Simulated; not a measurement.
Problem. Isoelectronic series with 6 electrons, all held in the configuration [He] 2s2 2p2, which need not be the ground one along the series. Calculated with a radial shooting solver on a logarithmic mesh with Libxc functionals: non-relativistic Kohn-Sham, BLYP, spin-polarised, spherical densities, point nucleus; open shells are filled with parallel spins first (spin-orbit coupling, left out, can overturn this in heavy ions). Total energies (hartree) and mean radii <r> (bohr) (* marks an orbital that is empty in some or all of the ions):

ion,E (hartree),3s down*,3s up*,2p down*,2p up,2s down,2s up,1s down
Fr81+,-11072.8187,0.1633,0.1628,0.05941,0.05930,0.07073,0.07063,0.01735
Th84+,-11859.5253,0.1576,0.1572,0.05736,0.05726,0.06832,0.06822,0.01676
Np87+,-12673.2320,0.1523,0.1519,0.05545,0.05536,0.06606,0.06597,0.01622
Cm90+,-13513.9387,0.1473,0.1470,0.05367,0.05358,0.06395,0.06386,0.01571
Es93+,-14381.6454,0.1427,0.1423,0.05199,0.05191,0.06196,0.06188,0.01523
No96+,-15276.3521,0.1383,0.1380,0.05042,0.05034,0.06010,0.06003,0.01478
Hs102+,-17146.7655,0.1303,0.1301,0.04754,0.04747,0.05670,0.05663,0.01396
Rg105+,-18122.4722,0.1267,0.1264,0.04622,0.04616,0.05513,0.05507,0.01358

Estimate the row of Db99+.

Solution. E (hartree) -16198.0588; 3s down* 0.1342; 3s up* 0.1339; 2p down* 0.04894; 2p up 0.04887; 2s down 0.05835; 2s up 0.05828; 1s down 0.01436.

Cost: 9 timed runs behind this needed 0.07 s of wall time each, on one thread (processor not recorded).
